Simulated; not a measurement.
Isolated molecules relaxed with PBE0-D4/def2-TZVP; ΔE leaves out vibrations. CCSD(T)/CBS adds triple-zeta CCSD(T) − MP2 to the extrapolated MP2 energy (def2 sets, frozen cores). This one scheme is used for every species. Functionals use def2-TZVPP. HSE06 is defined as in plane-wave codes. For Se outer-core shells are correlated without core-valence functions, which leaves a few kJ/mol of doubt a bond. Scalar relativity is left out up to krypton. Each species was taken in one conformer, which may not be the lowest.

Reaction (redistribution): `ClBB[SeH]` + `C=C[SiH3]` → `C=CB[SeH]` + `[SiH3]BCl`

Task: Is it downhill or uphill in electronic energy at CCSD(T)/CBS, and by how much? (An estimate is asked.)

Result: Computed: Downhill: ΔE = -14.1 kJ/mol.

Task: What do these levels give: BLYP-D4, HSE06-D4, ωB97M-V, r2SCAN0, RPA@PBE/def2-TZVPP, MP2/def2-TZVPP? (Estimate.)

Result: Computed: BLYP-D4 -16.4, HSE06-D4 -17.4, ωB97M-V -13.2, r2SCAN0 -16.0, RPA@PBE/def2-TZVPP -15.5, MP2/def2-TZVPP -14.7 kJ/mol.

Task: What do rigid-rotor, harmonic-oscillator terms from PBE0-D4/def2-TZVP frequencies (298.15 K, 1 bar) make of the CCSD(T)/CBS value? (Estimate.)

Result: Computed: ΔZPE = +0.2 kJ/mol, ΔH = -13.5 kJ/mol, ΔS = 7 J/(mol·K), ΔG = -15.5 kJ/mol. Modes under 50 cm⁻¹ make the entropy rough.

Largest T1 diagnostic among the species: 0.014.

From BLYP to BHLYP (50 % exact exchange), in def2-TZVPP and without D4, ΔE moves by +3.0 kJ/mol. At CCSD(T), def2-SVP lies −5.1 kJ/mol from the extrapolated value and def2-TZVPP −1.0 kJ/mol.

Wall-clock times of runs on species here (7 to 9 atoms): BLYP-D4/def2-TZVPP single point (4 runs), 1.6 to 2.2 s each; CCSD(T)/def2-SVP single point (4 runs), 0.85 to 4.9 s each; wB97M-V/def2-TZVPP single point (4 runs), 6 to 12 s each; PBE0-D4/def2-TZVP vibrational analysis (4 runs), 48 s to 2 min each. They ran on 2 threads of various AMD EPYC, Arm Neoverse and Intel Xeon processors (where recorded). Some hosts were shared, and the program was a development build.
